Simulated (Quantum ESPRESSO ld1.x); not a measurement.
Problem. All-electron atom: Pa73+ in [Ar]. Method: scalar-relativistic Kohn-Sham, PBE, spin-unpolarised, spherical densities, point nucleus; computed with ld1.x of Quantum ESPRESSO 7.5. Some entries of the table are withheld. Estimate them.

| orbital | occ. | eigenvalue (hartree) | <1/r> (bohr^-1) |
|---|---|---|---|
| 1s | 2 | -4385.2460 | 120.7 |
| 2s | 2 | -998.1939 | 28.63 |
| 2p | 6 | (1) | (2) |
| 3s | 2 | (3) | 11.24 |
| 3p | 6 | -354.9363 | 9.936 |

Solution. 
(1) 2p eigenvalue (hartree): -869.9831
(2) 2p <1/r> (bohr^-1): 24.00
(3) 3s eigenvalue (hartree): -391.7438

Run time: the run behind this needed 0.66 s (wall time) on one thread (processor not recorded).
